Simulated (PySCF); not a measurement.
Geometry:
```json
{"atom": "C1", "x (Å)": "1.994", "y (Å)": "-0.180", "z (Å)": "-0.534"}
{"atom": "C2", "x (Å)": "0.990", "y (Å)": "0.518", "z (Å)": "0.002"}
{"atom": "C3", "x (Å)": "-0.109", "y (Å)": "-0.057", "z (Å)": "0.837"}
{"atom": "Si4", "x (Å)": "-1.685", "y (Å)": "-0.236", "z (Å)": "-0.148"}
{"atom": "F5", "x (Å)": "-2.851", "y (Å)": "-0.834", "z (Å)": "0.809"}
{"atom": "Br6", "x (Å)": "-2.347", "y (Å)": "1.759", "z (Å)": "-0.852"}
{"atom": "H7", "x (Å)": "2.748", "y (Å)": "0.302", "z (Å)": "-1.161"}
{"atom": "H8", "x (Å)": "2.105", "y (Å)": "-1.255", "z (Å)": "-0.359"}
{"atom": "H9", "x (Å)": "0.922", "y (Å)": "1.592", "z (Å)": "-0.207"}
{"atom": "H10", "x (Å)": "-0.332", "y (Å)": "0.575", "z (Å)": "1.713"}
{"atom": "H11", "x (Å)": "0.154", "y (Å)": "-1.063", "z (Å)": "1.209"}
{"atom": "H12", "x (Å)": "-1.554", "y (Å)": "-1.136", "z (Å)": "-1.319"}
```

Geometry: PBE0-D3(BJ)/def2-SVP; GIAO shifts from PySCF 2.14.0 with density-fitted response routines, gas phase, non-relativistic, averaged over equivalent atoms.

At B3LYP/pcSseg-1 (163 basis functions, 28 s wall time on 1 thread of an Arm Neoverse V1, shared host):
```json
{"atoms": "C2", "δ (ppm)": "138.0"}
{"atoms": "C1", "δ (ppm)": "125.3"}
{"atoms": "C3", "δ (ppm)": "30.3"}
{"atoms": "Si4", "δ (ppm)": "22.2"}
{"atoms": "F5", "δ (ppm)": "-147.4"}
{"atoms": "Br6", "δ (ppm)": "19.5"}
{"atoms": "H9", "δ (ppm)": "5.81"}
{"atoms": "H12", "δ (ppm)": "5.39"}
{"atoms": "H7", "δ (ppm)": "5.29"}
{"atoms": "H8", "δ (ppm)": "5.27"}
{"atoms": "H10", "δ (ppm)": "2.05"}
{"atoms": "H11", "δ (ppm)": "1.95"}
```

δ = σ(ref) − σ, references computed at the same level: ¹³C (σref 179.24), ²⁹Si (σref 337.86), ¹H (σref 31.38) vs TMS; ¹⁹F (σref 171.94) vs CFCl3; HBr for ⁷⁹Br (σref 2544.71).

Task: What do these become at OPBE/pcSseg-1?

Result: 
```csv
atoms,δ at OPBE/pcSseg-1,change
C2,129.0,-9.0
C1,119.4,-5.9
C3,29.6,-0.7
Si4,22.4,+0.2
F5,-159.1,-11.7
Br6,37.4,+17.9
H9,5.88,+0.07
H12,5.62,+0.23
H7,5.45,+0.16
H8,5.36,+0.09
H10,2.26,+0.21
H11,2.14,+0.19
```

Shifts are taken against calculated references (same method and geometry level): ¹³C (σref 185.13) and ²⁹Si (σref 360.29) and ¹H (σref 31.23) vs TMS; ¹⁹F (σref 155.97) against CFCl3; ⁷⁹Br (σref 2561.37) against HBr.

The largest change is at Br6 (bromine bonded to Si). Cost: 163 basis functions, 25 s wall time on 1 thread of an Arm Neoverse V1, shared host. The order of the carbon signals is the same at both levels.

Relativistic effects, spin–orbit coupling among them, are left out; they matter for Br and for the light atoms bonded to it. Unscaled 19F shifts against computed CFCl3 carry errors that often reach 10 to 50 ppm.
